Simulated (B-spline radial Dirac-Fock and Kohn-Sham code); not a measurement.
## Conversion-electron coefficients: Mt, 51 keV

Z = 109 (meitnerium), transition energy 51 keV. These are calculated numbers from a radial B-spline solver; the model is a Dirac-Hartree-Slater potential of the neutral atom with a Latter tail (no hole, which puts coefficients of high multipoles low close above an edge), finite nucleus with surface currents. The K shell is not open to conversion at this energy. Subshells that would emit electrons below 1 keV are left out.

```
subshell  electron energy (keV)     E2        E4        E5        M4        M5
      L1                  15.13   27.1      2280     11100    202000    907000
      L2                  16.04    601    217000  1.49e+06      7970     38800
      L3                  25.42    387    169000  1.70e+06  6.72e+06  1.11e+08
      M1                  41.43   10.3      4620     64700    278000  3.74e+06
      M2                  41.89    175    205000  3.58e+06     18800    252000
      M3                  44.15    120     87100  1.31e+06  3.57e+06  1.00e+08
      M4                  44.87   2.22    142000  9.58e+06     53400  1.76e+06
      M5                  45.27  0.761    142000  7.62e+06    714000  5.74e+07
   total                          1450  1.25e+06  3.74e+07  1.37e+07  3.61e+08
```

**Question.** For a pure E4 transition, what fraction of decays emits a photon?

**Answer.** 1/(1 + α) = 8.00e-07 with the total α = 1.25e+06; the total includes the outer subshells that are not listed.
